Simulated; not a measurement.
Task: All-electron atom: Pa54+ in [Kr] 4d1. Calculated with a radial shooting solver on a logarithmic mesh with Libxc functionals: Dirac Kohn-Sham, relativistic LDA (MacDonald-Vosko exchange, VWN5 correlation), spin-unpolarised, spherical densities, finite nucleus; open shells fill j = l - 1/2 first; Fermi nuclear charge, rms radius 5.6995 fm. Some entries of the table are withheld. Estimate them.

| orbital | occ. | eigenvalue (eV) | <r^2> (bohr^2) | <1/r> (bohr^-1) |
|---|---|---|---|---|
| 1s1/2 | 2 | (1) | 0.0002730 | 119.4 |
| 2s1/2 | 2 | -23744.92 | (2) | 30.16 |
| 2p1/2 | 2 | (3) | 0.002772 | 30.11 |
| 2p3/2 | 4 | (4) | 0.003929 | 22.45 |
| 3s1/2 | 2 | -8059.055 | 0.02530 | 11.16 |
| 3p1/2 | 2 | -7738.223 | 0.02266 | 11.07 |
| 3p3/2 | 4 | -6889.217 | 0.02832 | 9.051 |
| 3d3/2 | 4 | -6387.022 | 0.02109 | 8.939 |
| 3d5/2 | 6 | -6210.524 | 0.02258 | 8.525 |
| 4s1/2 | 2 | -3803.795 | 0.09991 | 5.327 |
| 4p1/2 | 2 | (5) | (6) | 5.250 |
| 4p3/2 | 4 | (7) | (8) | 4.547 |
| 4d3/2 | 1 | (9) | 0.1054 | 4.433 |
| 4d5/2 | 0 | (10) | 0.1100 | 4.288 |

Result: 
(1) 1s1/2 eigenvalue (eV): -114697.4
(2) 2s1/2 <r^2> (bohr^2): 0.004017
(3) 2p1/2 eigenvalue (eV): -23027.40
(4) 2p3/2 eigenvalue (eV): -19454.06
(5) 4p1/2 eigenvalue (eV): -3660.959
(6) 4p1/2 <r^2> (bohr^2): 0.09720
(7) 4p3/2 eigenvalue (eV): -3376.983
(8) 4p3/2 <r^2> (bohr^2): 0.1142
(9) 4d3/2 eigenvalue (eV): -3158.274
(10) 4d5/2 eigenvalue (eV): -3099.067

Run time: the calculation behind this took 0.09 s of wall time on one thread (processor not recorded).
